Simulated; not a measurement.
Spin polarisation of the 5f13 shell in No3+. Start: [Rn] 5f(up 6.5, down 6.5); electrons of 5f are moved from spin down to spin up, other shells keep equal spins. Calculated with a radial shooting solver on a logarithmic mesh with Libxc functionals: scalar-relativistic Kohn-Sham, PBE, spin-polarised, spherical densities, point nucleus.

moment (Bohr magnetons),E - E(0) (eV),e(5f up) (eV),e(5f down) (eV),6p down minus up (eV),6s down minus up (eV),5d down minus up (eV)
0,0.000,-36.681,-36.681,0.000,0.000,0.000
0.25,-0.010,-36.758,-36.604,0.089,0.132,0.163
0.5,-0.038,-36.833,-36.526,0.179,0.264,0.326
0.75,-0.086,-36.907,-36.447,0.268,0.396,0.489
1,-0.153,-36.981,-36.367,0.357,0.528,0.652

At moment 1 the spin-polarisation energy is -0.153 eV and the 5f exchange splitting 0.614 eV, that is 0.614 eV per Bohr magneton; E = -I m^2/4 would give I = 0.613 eV.

Timing: 5 timed runs behind this took 0.51 s of wall time each, on one thread (processor not recorded).
